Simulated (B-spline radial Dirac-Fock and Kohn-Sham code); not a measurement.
Magnetic form factor of the 5d shell of Bk²⁷⁺

System: berkelium as Bk²⁷⁺, [Xe] 4f14 5d2.

Level of theory: configuration-average Dirac-Fock orbitals; a radial B-spline solver. ⟨j_K⟩ is the integral of the 5d radial density with the spherical Bessel function j_K(4πsr), s = sin θ/λ.

```tsv
s (Å⁻¹)	⟨j0⟩	⟨j2⟩	⟨j4⟩
0	1.0000	0.0000	0.0000
0.05	0.9903	0.0039	0.0000
0.1	0.9617	0.0152	0.0001
0.15	0.9156	0.0332	0.0004
0.2	0.8541	0.0567	0.0012
0.25	0.7800	0.0842	0.0028
0.3	0.6966	0.1137	0.0055
0.35	0.6075	0.1435	0.0096
0.4	0.5161	0.1718	0.0152
0.45	0.4258	0.1969	0.0225
0.5	0.3396	0.2176	0.0315
0.6	0.1888	0.2418	0.0535
0.7	0.0765	0.2414	0.0785
0.8	0.0061	0.2188	0.1026
0.9	-0.0267	0.1807	0.1218
1	-0.0312	0.1350	0.1333
1.1	-0.0179	0.0896	0.1357
1.2	0.0032	0.0503	0.1292
1.4	0.0422	0.0008	0.0969
1.6	0.0571	-0.0111	0.0556
```

Radial moments of the shell: ⟨r²⟩ = 0.5279, ⟨r⁴⟩ = 0.3864, ⟨r⁶⟩ = 0.3594 in powers of bohr.

Values without a named source are computed, but for edge energies of neutral atoms, which are taken from tables.
